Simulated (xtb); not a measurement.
xtb input (GFN2-xTB):

```bash
xtb mol.xyz --gfn 2 --sp --chrg 2 --uhf 1
```
mol.xyz:
```
2

Ca    -0.00000000    -0.00000000    -0.58396168
F      0.00000000     0.00000000     1.29769263
```

End of the output:

```
         :::::::::::::::::::::::::::::::::::::::::::::::::::::
         ::                     SUMMARY                     ::
         :::::::::::::::::::::::::::::::::::::::::::::::::::::
         :: total energy              -3.684387295962 Eh    ::
         :: gradient norm              0.084417374328 Eh/a0 ::
         :: HOMO-LUMO gap              2.535031123991 eV    ::
         ::.................................................::
         :: SCC energy                -3.689639758307 Eh    ::
         :: -> isotropic ES            0.824531540490 Eh    ::
Note: The following floating-point exceptions are signalling: IEEE_INVALID_FLAG IEEE_UNDERFLOW_FLAG IEEE_DENORMAL
normal termination of xtb
         :: -> anisotropic ES         -0.008662338938 Eh    ::
         :: -> anisotropic XC         -0.001764903484 Eh    ::
         :: -> dispersion             -0.000313208534 Eh    ::
         :: repulsion energy           0.005252462345 Eh    ::
         :: add. restraining           0.000000000000 Eh    ::
         :: total charge               2.000000000000 e     ::
         :::::::::::::::::::::::::::::::::::::::::::::::::::::

           -------------------------------------------------
          |                Property Printout                |
           -------------------------------------------------

    * Orbital Energies and Occupations

         #    Occupation            Energy/Eh            Energy/eV
      -------------------------------------------------------------
         1        2.0000           -1.5524263             -42.2437
         2        2.0000           -1.2823848             -34.8955
         3        1.5000           -1.2697527             -34.5517
         4        1.5000           -1.2697527             -34.5517 (HOMO)
         5                         -1.1765921             -32.0167 (LUMO)
         6                         -0.9178895             -24.9770
         7                         -0.9178895             -24.9770
         8                         -0.8224018             -22.3787
         9                         -0.5131156             -13.9626
        10                         -0.5131156             -13.9626
        11                         -0.4885318             -13.2936
        12                         -0.4885318             -13.2936
        13                         -0.2119507              -5.7675
      -------------------------------------------------------------
                  HL-Gap            0.0931607 Eh            2.5350 eV
             Fermi-level           -1.2464626 Eh          -33.9180 eV

     #   Z          covCN         q      C6AA      α(0)
     1  20 Ca       0.606     1.389  1250.864   139.871
     2   9 F        0.606     0.611     5.485     2.763

 Mol. C6AA /au·bohr⁶  :       1353.485234
 Mol. C8AA /au·bohr⁸  :     192922.801087
 Mol. α(0) /au        :        142.633654

Wiberg/Mayer (AO) data.
largest (>0.10) Wiberg bond orders for each atom

 ---------------------------------------------------------------------------
     #   Z sym  total        # sym  WBO       # sym  WBO       # sym  WBO
 ---------------------------------------------------------------------------
     1  20 Ca   1.006 --     2 F    1.006
     2   9 F    1.006 --     1 Ca   1.006
 ---------------------------------------------------------------------------

Topologies differ in total number of bonds
Writing topology from bond orders to xtbtopo.mol

molecular dipole:
                 x           y           z       tot (Debye)
 q only:        0.000       0.000      -0.034
   full:        0.000       0.000      -0.933       2.371
molecular quadrupole (traceless):
                xx          xy          yy          xz          yz          zz
 q only:       -2.683       0.000      -2.683       0.000       0.000       5.366
  q+dip:       -3.220       0.000      -3.220      -0.000       0.000       6.440
   full:       -1.784      -0.000      -1.784      -0.000       0.000       3.569

           -------------------------------------------------
          | TOTAL ENERGY               -3.684387295962 Eh   |
          | GRADIENT NORM               0.084417374328 Eh/α |
          | HOMO-LUMO GAP               2.535031123991 eV   |
           -------------------------------------------------

------------------------------------------------------------------------
------------------------------------------------------------------------
 total:
 SCF:
```
